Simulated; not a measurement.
Reactions of C₃H₁₀OSi (`CCCO[SiH3]`).

Calculated with an electronic-structure code (gas phase, PBE0-D4/def2-TZVP geometries, no zero-point term in ΔE). CBS: MP2 limit from def2 TZ/QZ plus the TZ coupled-cluster correction, frozen cores. This one scheme is used for every species. DFT in def2-TZVPP. B3LYP here is the variant with VWN-RPA as its local correlation; programs differ in this. For Ge outer-core shells are correlated without core-valence functions, which leaves a few kJ/mol of doubt a bond. Scalar relativity is left out up to krypton. Each species was taken in one conformer, which may not be the lowest.

| reaction | CCSD(T)/CBS(def2) (kcal/mol) |
| --- | --- |
| `CCCO[SiH3]` + H–F → `CCCF` + `O[SiH3]` | ? |
| `CCCO[SiH3]` + NH₃ → `CCCN` + `O[SiH3]` | -1.4 |
| `CCCO[SiH3]` + NH₃ → `NCO[SiH3]` + `CC` | 4.0 |
| `CCCO[SiH3]` + `[CH3][GeH2][SH]` → `C[S][GeH2][CH3]` + `CCO[SiH3]` | 3.1 |
| `CCCO[SiH3]` + `CO[SiH](O)F` → `CO[SiH](F)O[SiH3]` + `CCCO` | -3.8 |

Question: Fill in the missing values. (Best estimate.)

Answer: The calculation gave: `CCCO[SiH3]` + H–F → `CCCF` + `O[SiH3]`: 0.0 kcal/mol.

Largest T1 diagnostic: 0.011, for `CO[SiH](F)O[SiH3]`.

Wall times of runs on species here: PBE0-D4/def2-TZVP vibrational analysis (12 runs), 1.2 s to 2.6 min each. They ran on 2 to 4 threads of various AMD EPYC, Arm Neoverse and Intel Xeon processors (where recorded). Some shared hosts; development build.
